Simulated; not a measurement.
Energy profile

The step: CH₇NSi ([CH3][SiH2][NH2]) + H₂O → SiNH₅O ([NH2][SiH2][OH]) + CH₄; bonds formed: Si1–O7, C2–H6; bonds broken: Si1–C2, H6–O7 (atoms numbered as in the saddle structure below).

```
13
angstrom
Si -0.3497 0.5224 0.3464
C -0.0331 -1.6310 0.3602
H -1.8216 0.6821 0.4400
H 0.0926 0.4095 1.7784
N 0.7066 1.8209 -0.0448
H -0.2655 -0.8997 -0.7864
O -0.4989 0.0726 -1.4977
H -0.7562 -1.7907 1.1615
H -0.1625 -2.4698 -0.3409
H 0.9795 -1.6903 0.7580
H 1.1728 2.3112 0.6998
H 0.6363 2.3733 -0.8832
H 0.2997 0.2897 -1.9913
```

Electronic energies by CCSD(T) at an estimated basis limit (MP2 extrapolated from triple and quadruple zeta, plus CCSD(T) − MP2 in triple zeta), on PBE0-D4/def2-TZVP structures; CH$_{9}$NOSi, closed shell; no counterpoise correction. Program: an electronic-structure code. Basis: def2-TZVPP and def2-QZVPP. Cores are frozen in the correlated methods. Extrapolation: Hartree–Fock as exp(−7.88 √X), correlation as X^−2.97.

Give the profile in eV, counted from the separated reactants. (To be estimated.)

By the calculation:
| point | eV |
| --- | --- |
| separated: CH$_{7}$NSi (linked as [CH3][SiH2][NH2]; Si1, C2, H3, H4, N5, H8, H9, H10, H11, H12; singlet) + H$_{2}$O (H6, O7, H13; singlet) | 0.000 |
| start structure | -0.257 |
| saddle | 1.780 |
| end structure | -1.188 |
| separated: SiNH$_{5}$O (linked as [NH2][SiH2][OH]; Si1, H3, H4, N5, O7, H11, H12, H13; singlet) + CH$_{4}$ (C2, H6, H8, H9, H10; singlet) | -1.145 |

No T1 diagnostic of these runs exceeds 0.011.

For scale, one of the runs: CCSD(T)/def2-TZVPP, 261 basis functions, launched by `dft run in.yaml --threads 4 --pin off --events-out ev --progress --plain --max-ram 9574MiB`. Hardware: 4 CPU threads of an Arm Neoverse V1, shared host. Wall time 2.7 min; peak host memory 6.3 GiB.
